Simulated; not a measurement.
Input:

Input:
```yaml
crystal:
  periodic: [false, false, false]
  atoms:
    - {symbol: In, position_ang: [0.00000000, 0.00000000, 0.00000000]}
    - {symbol: Cl, position_ang: [-0.00000000, -0.00000000, -2.22420788]}
    - {symbol: Cl, position_ang: [0.00000000, 0.00000000, 2.22420788]}
basis:
  gaussian:
    orbitals: def2-TZVPD
hamiltonian:
  xc: {name: SVWN5}
total_charge: 1
output: {forces: true}
```

**Question.** Which total energy does the run end on?

**Answer.** -1107.07882 Eh (SVWN5/def2-TZVPD). The basis has 148 functions.
